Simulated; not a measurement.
Results of a calculation; reference values are marked as such.
Ionisation ladder of americium, from Am88+ to Am94+. Each ion is in the ground configuration listed by NIST, and IE = E(next ion) - E(this ion), with E = 0 for the bare nucleus. Code: a radial shooting solver on a logarithmic mesh with Libxc functionals. Model: scalar-relativistic Kohn-Sham, r2SCAN, spin-polarised, spherical densities, finite nucleus; open shells are filled with parallel spins first (spin-orbit coupling, left out, can overturn this in heavy ions); meta-GGA in the generalised Kohn-Sham scheme; Fermi nuclear charge, rms radius 5.9048 fm.

| species | configuration | E (hartree) | IE, Delta-SCF (eV) | -e(HOMO) (eV) | HOMO | <r> HOMO (bohr) | IE, NIST (eV) | kind | error (eV) |
|---|---|---|---|---|---|---|---|---|---|
| Am88+ | [He] 2s2 2p3 | -16334.4448 | 29802 | 29589 | 2p up | 0.0496 | 28500 | theory | +1301.7 |
| Am89+ | [He] 2s2 2p2 | -15239.2529 | 30247 | 30037 | 2p up | 0.0494 | 33700 | theory | -3453.1 |
| Am90+ | [He] 2s2 2p1 | -14127.6997 | 30679 | 30477 | 2p up | 0.0492 | 34300 | theory | -3620.7 |
| Am91+ | [He] 2s2 | -13000.2580 | 35169 | 35019 | 2s | 0.0528 | 35100 | theory | +68.7 |
| Am92+ | [He] 2s1 | -11707.8320 | 35645 | 35491 | 2s up | 0.0526 | 35549 | theory | +96.0 |
| Am93+ | [He] | -10397.8881 | 140457 | 139795 | 1s | 0.0129 | 139770 | theory | +687.4 |
| Am94+ | 1s1 | -5236.1907 | 142484 | 141816 | 1s up | 0.0129 | 142154 | theory | +330.5 |

Reference values: NIST Atomic Spectra Database (exp. = measured, semi-emp. = semi-empirical, theory = theoretical value adopted there). Errors are taken from the NIST values before rounding. The ionisation energy per charge of the ion left behind rises most, in proportion, at Am93+ ([He]), from 383.28 to 1494.2 eV. Open shells are spherical and high-spin; term and fine-structure splittings are not resolved. Spin-orbit splitting is averaged out at the scalar-relativistic level.

Time and hardware: 7 timed runs behind this took 0.02 to 0.08 s of wall time each (median 0.06 s), on one thread (processor not recorded).
